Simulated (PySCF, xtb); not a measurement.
Al2(mu-Me)2(F)4 (C2H6Al2F4), SMILES [Al]([F])([CH3])[F].[F][Al]([F])[CH3] (of the two monomers; the molecule is their bridged dimer), neutral, multiplicity 1.

GFN2-xTB in xtb at its own geometry gives an orbital gap of 6.18 eV and a dipole moment of 0.63 D.

Coordinates come from a r2SCAN-D4/def2-SVP optimisation. The isomer is the one that the SMILES or the coordinates give; other isomers of the formula were not compared.

Problem. What does M06-2X/def2-TZVP (PySCF) give? (Estimate from the structure and the level; the computed values follow.)

Solution. gap 11.19 eV (levels -10.77 and 0.42 eV), dipole 0.10 D.
